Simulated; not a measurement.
Saddle point of CH₉NSi₂, singlet (CH₉NSi₂ ([CH3][SiH]([NH2])[SiH3]) → CH₆Si₂ ([CH2][SiH][SiH3]) + NH₃ (still joined by a long Si–N bond); bonds formed: N2–H4; bonds broken: C3–H4; bonds weakened to dative contacts: Si1–N2), PBE0-D4/def2-TZVP structure:

```tsv
atom	x (Å)	y (Å)	z (Å)
Si1	-0.4831	0.3405	-0.3229
N2	0.9244	1.2695	0.5644
C3	-1.4192	0.3199	1.1988
H4	0.0661	1.1396	1.3757
H5	-0.8457	1.3156	-1.3913
Si6	0.5084	-1.5790	-1.2250
H7	1.7830	0.7753	0.7863
H8	1.1398	2.2215	0.2837
H9	-2.3470	0.8893	1.2378
H10	-1.5064	-0.6258	1.7328
H11	1.0379	-2.4253	-0.1176
H12	-0.5012	-2.3684	-1.9798
H13	1.6432	-1.2727	-2.1430
```

Energies are electronic, without zero-point energy. Barriers and step energies count from the start structure reached by relaxing down the imaginary mode; all methods use the PBE0-D4 structures, on which another method's saddle can fall below an end. Basis: def2-TZVPP, with def2-QZVPP for the basis limit; cores frozen in the correlated methods. B3LYP uses VWN-RPA correlation. Extrapolation: Hartree–Fock as exp(−7.88 √X), correlation as X^−2.97.

```json
{"method": "SPW92", "barrier (kcal/mol)": "52.73", "step energy (kcal/mol)": "49.34"}
{"method": "PBE-D4", "barrier (kcal/mol)": "56.52", "step energy (kcal/mol)": "49.16"}
{"method": "BLYP-D4", "barrier (kcal/mol)": "59.27", "step energy (kcal/mol)": "49.46"}
{"method": "r2SCAN-D4", "barrier (kcal/mol)": "?", "step energy (kcal/mol)": "52.76"}
{"method": "B97M-V", "barrier (kcal/mol)": "63.48", "step energy (kcal/mol)": "52.57"}
{"method": "PBE0-D4", "barrier (kcal/mol)": "?", "step energy (kcal/mol)": "52.86"}
{"method": "B3LYP-D4", "barrier (kcal/mol)": "63.21", "step energy (kcal/mol)": "52.61"}
{"method": "r2SCAN0-D4", "barrier (kcal/mol)": "64.23", "step energy (kcal/mol)": "54.84"}
{"method": "BHLYP-D4", "barrier (kcal/mol)": "68.96", "step energy (kcal/mol)": "56.44"}
{"method": "CAM-B3LYP-D4", "barrier (kcal/mol)": "?", "step energy (kcal/mol)": "55.02"}
{"method": "wB97X-V", "barrier (kcal/mol)": "66.27", "step energy (kcal/mol)": "55.52"}
{"method": "wB97M-V", "barrier (kcal/mol)": "64.17", "step energy (kcal/mol)": "53.28"}
{"method": "B2PLYP", "barrier (kcal/mol)": "64.14", "step energy (kcal/mol)": "53.28"}
{"method": "PBE-QIDH", "barrier (kcal/mol)": "64.71", "step energy (kcal/mol)": "54.98"}
{"method": "RPA on PBE", "barrier (kcal/mol)": "64.02", "step energy (kcal/mol)": "52.64"}
{"method": "HF", "barrier (kcal/mol)": "78.36", "step energy (kcal/mol)": "60.48"}
{"method": "MP2", "barrier (kcal/mol)": "63.54", "step energy (kcal/mol)": "53.54"}
{"method": "CCSD", "barrier (kcal/mol)": "67.35", "step energy (kcal/mol)": "54.94"}
{"method": "CCSD(T)", "barrier (kcal/mol)": "64.53", "step energy (kcal/mol)": "53.21"}
```

Q: Fill in the withheld barriers. (Judge from chemistry; the value comes from the calculation.)

A: The calculation gives: r2SCAN-D4 61.17; PBE0-D4 61.54; CAM-B3LYP-D4 65.61 kcal/mol. Each is the energy of the saddle less that of the start structure, by the same method.

For comparison, the barrier by CCSD(T) at an estimated basis limit (MP2 extrapolated from triple and quadruple zeta, plus CCSD(T) − MP2 in triple zeta) is 64.56 kcal/mol.

No T1 diagnostic of these runs exceeds 0.015.

Labels in which every atom is bracketed show which atoms are joined, not bond orders.

For scale, one of the runs: CCSD(T)/def2-TZVPP, 272 basis functions, launched by `dft run in.yaml --threads 4 --pin off --events-out ev --progress --plain --max-ram 9574MiB`. Time: 2.5 min of wall clock on 4 CPU threads of an Arm Neoverse V2; the host was shared. Peak host memory: 6.8 GiB.
